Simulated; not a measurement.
Reactions of CH7AlOSi (`CO[SiH2][AlH2]`).

Program: an electronic-structure code. Geometries: PBE0-D4/def2-TZVP. ΔE: electronic, gas phase. CBS: MP2 limit from def2 TZ/QZ plus the TZ coupled-cluster correction, frozen cores. This one scheme is used for every species. Double bonds are as drawn, so ΔE can hold a change between cis and trans. DFT in def2-TZVPP. For Ge, Se outer-core shells are correlated without core-valence functions, which leaves a few kJ/mol of doubt a bond. Scalar relativity is left out up to krypton. Each species was taken in one conformer, which may not be the lowest. Close contacts that the SMILES don't draw, and that count in the energies: H···Al 1.82 Å in `[AlH2][SiH2][O][AlH][SiH3]`; S···Al 2.52 Å in `[AlH2][SiH2]CS[SiH3]`.

```tsv
reaction	PBE-D4 (kJ/mol)	ωB97M-V (kJ/mol)	CCSD(T)/CBS(def2) (kJ/mol)
`CO[SiH2][AlH2]` + `[OH][AlH][SiH3]` → `[AlH2][SiH2][O][AlH][SiH3]` + CH₃OH	-87	-72	-70
`CO[SiH2][AlH2]` + NH₃ → `CO[SiH2]N` + `[AlH3]`	-52	-79	-71
`CO[SiH2][AlH2]` + `CS[SiH3]` → `[AlH2][SiH2]CS[SiH3]` + CH₃OH	28	43	43
`CO[SiH2][AlH2]` + `[BH2][GeH2][OH]` → `[BH2][GeH2][O]C` + `O[SiH2][AlH2]`	1	1	0
`CO[SiH2][AlH2]` + tert-butanol → `CC(C)(C)[O][AlH2]` + `CO[SiH3]`	-125	-150	-145
`CO[SiH2][AlH2]` + `[SiH3]/C=C/[SiH3]` → `C[SiH2]/C=C/[SiH3]` + `O[SiH2][AlH2]`	-93	-95	-97
`CO[SiH2][AlH2]` + `O[SiH]([SiH3])P` → `[AlH2][SiH2]P` + `CO[SiH](O)[SiH3]`	-30	-30	-30
`CO[SiH2][AlH2]` + acetic acid → `CO[SiH2]OC(C)=O` + `[AlH3]`	-79	-111	-106
`CO[SiH2][AlH2]` + `N[SiH2]F` → `CO[SiH2]N[SiH2]F` + `[AlH3]`	-56	-82	-78
`CO[SiH2][AlH2]` + `C[SeH]` → `C[Se][AlH2]` + `CO[SiH3]`	-119	-133	-133
```

Largest T1 diagnostic: 0.015, for `[AlH2][SiH2][O][AlH][SiH3]`.

Wall-clock times of runs on species here (4 to 17 atoms): PBE-D4/def2-TZVPP single point (26 runs), 0.4 to 8 s each on 2 to 4 threads, plus one NVIDIA H100 GPU for 3 of the runs; PBE0-D4/def2-TZVP vibrational analysis (18 runs), 6 s to 5 min each on 2 to 4 threads, plus one NVIDIA H100 GPU for one of the runs. They ran on various AMD EPYC, Arm Neoverse and Intel Xeon processors (where recorded). Some hosts and some GPUs were shared with other jobs. The program was a development build.
